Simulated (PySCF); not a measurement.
CH3Be (SMILES [Be][CH3]), doublet, geometry from GFN2-xTB (such geometries of metal compounds can be far from the true shape) (the spin is typed, not shown lowest); BHANDHLYP/def2-SVPD run with PySCF.

Starting point, a job that works:

PySCF was given this input:
```python
from pyscf import gto, scf, dft

mol = gto.M(
    atom='''
Be   -0.900692   -0.550275   -0.766053
C     0.300628    0.183668    0.255689
H     0.868734   -0.539233    0.844182
H    -0.117636    0.882149    0.982899
H     1.047902    0.756179   -0.297003
''',
    basis='def2-svpd',
    charge=0,
    spin=1,
    verbose=4,
)

mf = dft.UKS(mol)
mf.xc = 'bhandhlyp'
mf.kernel()
```

It converges to -54.51353 Eh.

Edit:
```diff
 mf = dft.UKS(mol)
-mf.xc = 'bhandhlyp'
+mf.xc = '0.5*HF + B88, LYP'
 mf.kernel()
```

Task: Predict the outcome of the edited job.

Result: The exchange weights add up to more than one. The run ends without an error, but with the wrong result: -59.05795 Eh against -54.51353 Eh for the correct input (-4.54 Eh). Signs: functional in use 0.5*HF + B88, LYP in place of bhandhlyp.

Edit:
```diff
 mf = dft.UKS(mol)
-mf.xc = 'bhandhlyp'
+mf.xc = '50*HF + 0.5*B88, LYP'
 mf.kernel()
```

Task: Predict the outcome of the edited job.

Result: Exact exchange was typed in per cent. The run doesn't converge: `SCF not converged.`.
